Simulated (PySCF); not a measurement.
Order these species by their calculated properties.

All species are isolated and taken at one optimised geometry, non-relativistic unless stated. Electronic properties by PySCF.

The conformers computed, where there is a choice (atom-mapped SMILES and torsion angles):
- `[CH2:1]=[CH:2][n:3]1[n:4][n:5][c:6]([CH3:7])[c:8]1[CH2:9][CH3:10]`: C1–C2–N3–N4 2°, C6–C8–C9–C10 -99°
- `[CH2:1]=[CH:2][c:3]1[cH:4][n:5][n:6]([CH2:7][CH2:8][CH3:9])[n:10]1`: C1–C2–C3–C4 179°, N5–N6–C7–C8 -74°, N6–C7–C8–C9 -67°
- `[CH2:1]=[C:2]([SiH2:3][CH:4]([SiH3:5])[SiH3:6])[C:7](=[O:8])[OH:9]`: C1–C2–Si3–C4 97°, C2–Si3–C4–Si5 73°, C1–C2–C7–O8 -163°, H–O9–C7–C2 179°
- `[CH3:1][CH2:2][C@@:3]1([O:4][CH3:5])[CH2:6][C@H:7]1[C:8](=[O:9])[F:10]`: C1–C2–C3–O4 58°, C2–C3–O4–C5 73°, C6–C7–C8–O9 21°
- `[CH3:1][C@@H:2]([SiH3:3])[O:4][Si@H:5]([OH:6])[C:7]#[C:8][SiH3:9]`: C1–C2–O4–Si5 117°, C2–O4–Si5–O6 176°, H–O6–Si5–O4 -36°
- `[CH2:1]=[CH:2][CH2:3][C@@H:4]1[SiH2:5][O:6][Si@@H:7]1[O:8][SiH3:9]`: C1–C2–C3–C4 -121°, C2–C3–C4–Si5 -70°, O6–Si7–O8–Si9 -25°
- `[F:1][C:2]([F:3])([F:4])[S:5][C:6]1=[CH:7][CH2:8]1`: F1–C2–S5–C6 60°, C2–S5–C6–C7 180°
- `[CH3:1][C:2](=[S:3])[NH:4][CH:5]1[CH2:6][CH2:7][CH2:8]1`: C1–C2–N4–C5 4°, C2–N4–C5–C6 101°
- `[CH:1]#[C:2][CH2:3][Si@H:4]1[CH2:5][C@@H:6]([C:7]#[N:8])[CH2:9]1`: C2–C3–Si4–C5 82°
- `[CH3:1]/[CH:2]=[CH:3]\[C+:4]([CH3:5])[CH2:6][F:7]`: C2–C3–C4–C5 -2°, C3–C4–C6–F7 -2°
- `[CH3:1][CH:2][C:3]1([F:4])[CH2:5][O:6][CH2:7]1`: C1–C2–C3–F4 5°

The conformers of `c1nncn1C1CCCC1`, `CO[C@@H]1C[C@@H]2O[C@]2(F)C1` and `C=C[C@@]1(F)COCCO1` aren't listed.

(1) Rank by dipole moment, highest first (PBE0/pcSseg-1 at GFN2-xTB geometries).
A. `C=Cc1cnn(CCC)n1`
B. `C=C([SiH2]C([SiH3])[SiH3])C(=O)O`
C. `[Si@@H](O[C@H]([SiH3])C)(O)C#C[SiH3]`
D. `C=CN1N=NC(C)=C1CC`
E. `CC[C@@]1(OC)C[C@H]1C(=O)F`
F. `C=CC[C@@H]1[SiH2]O[Si@@H]1O[SiH3]`

(2) Give the two extremes of that set in atomic units.

(3) Rank by HOMO–LUMO gap, highest first (PBE0/pcSseg-1 at GFN2-xTB geometries).
A. `C1C(CCC1)n1cnnc1`
B. `FC(F)(F)SC1CC=1`
C. `CC(=S)NC1CCC1`
D. `[C@]12(F)C[C@H](OC)C[C@@H]2O1`
E. `C#CC[Si@H]1C[C@@H](C#N)C1`
F. `CC[C@@]1(OC)C[C@H]1C(=O)F`

(4) Rank by HOMO energy, lowest first (PBE0/pcSseg-1 at GFN2-xTB geometries).
A. `C/C=C\[C+](C)CF`
B. `c1(C=C)nn(nc1)CCC`
C. `CC[C@@]1(OC)C[C@H]1C(=O)F`
D. `C(C(O)=O)([SiH2]C([SiH3])[SiH3])=C`
E. `C=CN1N=NC(C)=C1CC`
F. `C=C[C@@]1(F)COCCO1`
G. `CO[C@@H]1C[C@@H]2O[C@]2(F)C1`

(5) Rank by smallest rotational constant, highest first (GFN2-xTB).
A. `C([SiH2]C([SiH3])[SiH3])(=C)C(O)=O`
B. `C1OCC1([CH]C)F` [radical]
C. `FC(F)(F)SC1=CC1`
D. `C/C=C\[C+](C)CF`
E. `CC(=S)NC1CCC1`

(6) Give the two extremes of that set in cm⁻¹.

## Answers

(1) D (4.56 D), E (3.96 D), B (2.03 D), C (1.73 D), F (1.41 D), A (0.72 D).

(2) `C=Cc1cnn(CCC)n1`: 0.28 au; `C=Cn1nnc(C)c1CC`: 1.79 au.

(3) D (8.81 eV), E (7.62 eV), A (7.45 eV), F (7.35 eV), B (6.61 eV), C (5.18 eV).

(4) A (-13.78 eV), D (-8.21 eV), C (-7.88 eV), G (-7.56 eV), F (-7.26 eV), E (-6.83 eV), B (-6.69 eV).

(5) B (1.751 GHz), D (1.208 GHz), C (1.111 GHz), E (0.765 GHz), A (0.589 GHz).

(6) `C=C([SiH2]C([SiH3])[SiH3])C(=O)O`: 0.0196 cm⁻¹; `C[CH]C1(F)COC1` [doublet state]: 0.0584 cm⁻¹.

Time and hardware: 14 timed runs behind this (inputs of 11 to 21 atoms) took 19 s to 1.8 min of wall time each (median 57 s), on one thread of various AMD EPYC, Arm Neoverse and Intel Xeon processors (where recorded). Some hosts were shared, so the times are rough.
